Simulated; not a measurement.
The numbers below are computed, except where a source is named.
Neutral copernicium, [Rn] 5f14 6d10 7s2. Level of theory: non-relativistic Kohn-Sham, exchange-only LDA, spin-polarised, spherical densities, point nucleus (a radial shooting solver on a logarithmic mesh with Libxc functionals). Every spin shell is full or empty, so the densities are truly spherical. Functionals are evaluated on that one density, not self-consistently. Rank these exchange functionals by their error against the exact value of the orbitals, and give that value: LDA, PBE, PBEsol, revPBE, PW86, APBE, SCAN, r2SCAN, MS2.

Answer. Exact: -595.045 hartree. From best to worst, with 100 (|E| - |E exact|)/|E exact| (equal figures are ties): SCAN -0.06, APBE +0.16, r2SCAN -0.27, revPBE -0.29, PBE -0.35, PW86 -0.52, MS2 -0.70, PBEsol -1.59, LDA -3.28.

Timing: the run behind this needed 0.52 s of wall time on one thread (processor not recorded).
